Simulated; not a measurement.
At5+, 80 electrons, occupied as [Hg] (the NIST ground configuration).

Method: scalar-relativistic Kohn-Sham, BLYP, spin-polarised, spherical densities, finite nucleus; Fermi nuclear charge, rms radius 5.5391 fm; computed with a radial shooting solver on a logarithmic mesh with Libxc functionals.

Energy parts (eV):
part                       energy
total                  -621940.18
kinetic                 710061.33
electron-nucleus      -1553526.08
Hartree                 232693.33
exchange-correlation    -11168.77

Orbitals (lengths in bohr, moments of r in powers of bohr; <r^-3> diverges for s and p1/2):
orbital	occ.	eigenvalue (eV)	<r^-3>
1s	2	-95921.60	-
2s	2	-17436.94	-
2p	6	-14845.51	34180
3s	2	-4296.095	-
3p	6	-3560.509	8039
3d	10	-2842.692	952.8
4s	2	-1053.607	-
4p	6	-812.5793	2019
4d	10	-543.6974	213.8
4f	14	-249.5192	45.03
5s	2	-240.9785	-
5p	6	-171.2482	412.1
5d	10	-93.4407	31.84
6s	2	-68.9539	-
6p	0	-52.4162	69.97
7s	0	-32.2257	-

The highest occupied level is 6s at -68.954 eV. The electron density at the nucleus is 3.809e+06 e/bohr^3 (large components only). Summed over all electrons, <r^2> = 34.38 bohr^2, which gives a Langevin (diamagnetic) susceptibility term of -27.2 x 10^-6 cm^3/mol. For comparison, the ionisation energy in NIST's Atomic Spectra Database is 72 eV (theoretical). In exact Kohn-Sham theory the highest level is minus the ionisation energy, but local and semilocal functionals leave it too shallow, through self-interaction and a potential that decays too fast; potentials with the right tail come closer. The density falls to 0.001 e/bohr^3 at r = 3.13 bohr.

Beside tabulated values, note that scalar-relativistic runs lack spin-orbit coupling.

The calculation behind this took 0.31 s of wall time on one thread (processor not recorded).
